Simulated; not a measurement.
Results of a calculation; reference values are marked as such.
All-electron atom: neutral radium in [Xe] 4f14 5d10 6p6 7s2 7p2 (not the ground configuration). Level of theory: scalar-relativistic Kohn-Sham, RPBE, spin-polarised, spherical densities, finite nucleus; open shells are filled with parallel spins first (spin-orbit coupling, left out, can overturn this in heavy ions); Fermi nuclear charge, rms radius 5.7211 fm (a radial shooting solver on a logarithmic mesh with Libxc functionals).

Local quantities along the radius. ELF = 1/(1 + alpha^2) is the electron localisation function; alpha = (tau - tau_W)/tau_unif compares the Pauli kinetic energy density with that of the uniform gas (summed over spins). tau is taken from the large components.

```
   r/bohr * ELF (the largest magnitude, 0.999, reaches the edge; | marks zero)
 0.001785 |                                                      *
 0.002478 |                                                      *
  0.00344 |                                                      *
 0.004776 |                                                      *
  0.00663 |                                                     *
 0.009203 |                                                  *
  0.01267 |                                      *
  0.01759 |                    *
  0.02442 |                    *
   0.0339 |                                   *
  0.04707 |                                       *
  0.06534 |                         *
   0.0907 |                     *
   0.1259 |                                     *
   0.1748 |                           *
   0.2407 |                   *
   0.3341 |                                      *
   0.4638 |                          *
   0.6439 |                     *
   0.8939 |                                    *
    1.241 |                  *
    1.723 |                      *
    2.391 |                *
    3.319 |            *
    4.571 |                                          *
    6.346 |                                    *
    8.809 |          *
    12.23 *
```

On this mesh the ELF has minima near r = 0.021, 0.077, 0.21, 0.55, 1.5, 2.8 bohr, which separate the shells, and maxima near 0.047 (0.73), 0.13 (0.69), 0.33 (0.71), 0.89 (0.67), 2.0 (0.47), 5.4 (0.79).

Self-consistent cycle (total energy in hartree, residual of the potential): 1: -24959.43258, 8e+00; 2: -24961.08060, 5e+00; 3: -24960.95158, 8e-01; 4: -24960.77918, 5e-02; 5: -24960.78941, 2e-02; 6: -24960.79236, 6e-03; 7: -24960.79241, 1e-03; 8: -24960.79242, 7e-05; 9: -24960.79242, 3e-05; 10: -24960.79242, 2e-05; 11: -24960.79242, 4e-06; 12: -24960.79242, 1e-07; 13: -24960.79242, 4e-08; 14: -24960.79242, 2e-08.

Timing: the run behind this took 0.42 s of wall time on one thread (processor not recorded).
